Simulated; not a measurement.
The numbers below are computed, except where a source is named.
Problem. Neutral protactinium: order these configurations by energy. Code: a radial shooting solver on a logarithmic mesh with Libxc functionals. Model: scalar-relativistic Kohn-Sham, PBE, spin-polarised, spherical densities, finite nucleus; Fermi nuclear charge, rms radius of each element as measured or else 0.836 A^(1/3) + 0.57 fm. Open shells are filled with parallel spins first. [Rn] 5f1 6d1 7s2 7p1; [Rn] 5f1 6d2 7s2; [Rn] 5f2 6d1 7s2; [Rn] 5f2 7s2 7p1; [Rn] 5f3 7s2.

Solution. From the lowest, in eV above it: [Rn] 5f2 6d1 7s2 0.000; [Rn] 5f3 7s2 0.605; [Rn] 5f1 6d2 7s2 1.041; [Rn] 5f2 7s2 7p1 1.719; [Rn] 5f1 6d1 7s2 7p1 3.574.

Cost: 5 timed runs behind this took 0.33 to 4.2 s of wall time each (median 0.33 s), on one thread (processor not recorded).
